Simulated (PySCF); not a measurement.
PySCF was given this input:
```python
from pyscf import gto, scf, mp

mol = gto.Mole()
mol.atom = '''
    O     0.07094020    0.00288768    0.03133554
    H    -0.02512652    0.80502202   -0.52984156
    H     0.02737561   -0.82471664   -0.49851471
    H    -0.56977067   -0.00340678    0.77767195
'''
mol.basis = 'aug-cc-pvdz'
mol.charge = 1
mol.verbose = 4
mol.cart = True
mol.build()

mf = scf.RHF(mol)
mf.kernel()

pt = mp.MP2(mf)
pt.kernel()
print('E(MP2) = %.10f' % pt.e_tot)
```

### Question
What does this run give for the MP2 correlation energy, number of basis functions, SCF-reference Mulliken (on the basis functions themselves) charges in atom order, nuclear repulsion energy, SCF-reference HOMO energy?

### Answer

```yaml
MP2 correlation energy: -0.2215 Eh
number_of_basis_functions: 52
SCF-reference Mulliken (on the basis functions themselves) charges in atom order: O1 0.18, H2 0.27, H3 0.27, H4 0.27
nuclear_repulsion_energy: 13.8848 Eh
SCF-reference HOMO energy: -25.89 eV
```
